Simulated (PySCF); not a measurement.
# Gas-phase XPS of (Cl2Al-mu-Me)2, computed

(Cl2Al-mu-Me)2, C2H6Al2Cl4.
Z-matrix (Å and degrees, PBE0-D3(BJ)/def2-SVP geometry), rows numbered from 1:
```
Al
Cl  1  2.1068
Cl  1  2.1010  2  119.35
C   1  2.0974  2  109.21  3  -122.71
Al  4  2.0952  1   74.70  2  -110.25
Cl  5  2.1022  4  106.66  1  -119.76
Cl  5  2.1066  4  109.51  1   110.29
C   1  2.0965  2  109.76  3   122.84
H   4  1.1082  1   80.52  2    39.23
H   4  1.1078  1  139.89  2   -54.25
H   4  1.0998  1  109.58  2   145.10
H   8  1.0998  1  109.19  2  -145.41
H   8  1.1078  1  140.15  2    54.90
H   8  1.1081  1   80.93  2   -39.33
```

Computed with delta-SCF UKS SCAN, pcX-2 on the ionised atom, pcseg-1 elsewhere, spin-free X2C in PySCF 2.14.0. These are vertical core ionisation energies against the vacuum level, from separate self-consistent calculations with and without the core hole.

**Question.** List the computed XPS lines with their assignment.

**Answer.** 
| atom(s) | bonded to | level | binding energy (eV) | 2p1/2 (eV) | count |
| --- | --- | --- | --- | --- | --- |
| Al1/Al5 | 2 Cl and 2 C | Al 1s | 1568.71 | – | 2 |
| Cl2/Cl3/Cl6/Cl7 | Al | Cl 2p3/2 | 205.96 | 207.62 | 4 |
| Cl2/Cl3/Cl6/Cl7 | Al | Cl 1s | 2828.54 | – | 4 |
| C4/C8 | 3 H and 2 Al | C 1s | 291.58 | – | 2 |

**Question.** Express the binding energy of Al 1s of Al1/Al5 in atomic units and per mole.

**Answer.** 1568.71 eV = 57.6490 Eh = 151358 kJ/mol.

Topologically equivalent atoms share the value of their first member; where this conformer doesn't relate them by symmetry, their own values could differ. For 2p shells one spin-free hole was relaxed; a mean-field spin–orbit operator and the ground-state splitting of the three 2p orbitals were then diagonalised within the shell. The shell's mean is (2 × 2p3/2 + 2p1/2)/3, and the degeneracies 2j + 1 give areas of 2:1. 2p1/2 minus 2p3/2 (ligand field included): Cl 1.65 eV. Isolated species at its PBE0-D3(BJ)/def2-SVP geometry, gas phase.

Time and hardware: the PySCF run behind this (14 atoms in its input) took 39 s (wall time) on one thread of Arm Neoverse V2, with a peak memory of 0.77 GiB. The host was shared with other jobs, which can slow a run.
